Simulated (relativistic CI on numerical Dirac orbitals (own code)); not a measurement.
# Fr XXV: q coefficients and field-shift factors

Calculated at this level of theory: Dirac-Coulomb-Breit CI, separate exchange-only KLI orbitals for each configuration, derivatives by finite differences, unscaled Slater integrals, QED left out (own radial code, finite nucleus).

CI space (outside the closed core [Kr] 4d10): 4f14 5s2 5p, 4f14 5s 5p2, 4f14 5s2 5d, 4f14 5p3, 4f14 5s 5p 5d, 4f14 5s2 5f, 4f12 5s2 5p3, 4f13 5s2 5p2. Levels of other configurations are missing.

With x = (α/α₀)² − 1 an excitation energy changes as ω = ω₀ + qx; K = 2q/ω₀ is the relative enhancement. Terms are leading LS components, so labels can repeat. The field-shift factor is F = δν/δ⟨r²⟩ for the transition from the lowest level.

Lowest level 4f14 5s2 5p 2P°_1/2.

```csv
Level,ω₀ (cm⁻¹),q (cm⁻¹),K,F (GHz/fm²)
4f14 5s2 5p 2P°_3/2,380202,513400,2.7,-188
4f14 5s 5p2 4P_1/2,460015,110700,0.481,-1700
4f14 5s 5p2 4P_3/2,777163,607300,1.56,-1870
4f14 5s 5p2 2D_5/2,819752,612700,1.49,-1850
4f14 5s 5p2 2D_3/2,879302,608500,1.38,-1800
4f14 5s 5p2 2P_1/2,894754,593200,1.33,-1850
4f13 5s2 5p2 2F°_7/2,1069344,-803600,-1.5,308
4f13 5s2 5p2 2F°_5/2,1134471,-745700,-1.31,313
4f14 5s2 5d 2D_3/2,1148603,561300,0.977,-286
4f14 5s 5p2 4P_5/2,1159101,963200,1.66,-1460
4f14 5s2 5d 2D_5/2,1248852,761900,1.22,-748
4f14 5s 5p2 2S_1/2,1273528,1.11e+06,1.74,-2030
4f14 5s 5p2 2P_3/2,1296320,1.079e+06,1.67,-1930
4f14 5p3 2P°_3/2,1337137,704500,1.05,-3460
4f13 5s2 5p2 4F°_9/2,1424525,-284600,-0.4,128
4f13 5s2 5p2 2F°_5/2,1431616,-281400,-0.393,125
4f13 5s2 5p2 2G°_7/2,1442403,-283600,-0.393,128
4f13 5s2 5p2 2P°_3/2,1448194,-281800,-0.389,125
4f13 5s2 5p2 2H°_11/2,1448202,-285800,-0.395,129
4f13 5s2 5p2 2D°_5/2,1454227,-284600,-0.391,128
4f13 5s2 5p2 2F°_7/2,1461207,-283700,-0.388,128
4f13 5s2 5p2 2G°_9/2,1465915,-282400,-0.385,128
4f13 5s2 5p2 4F°_3/2,1478223,-168200,-0.228,1.87
```

At this charge energies of transitions that change n are usually good to better than 1 %, and those within a shell (Δn = 0) to a few per cent.
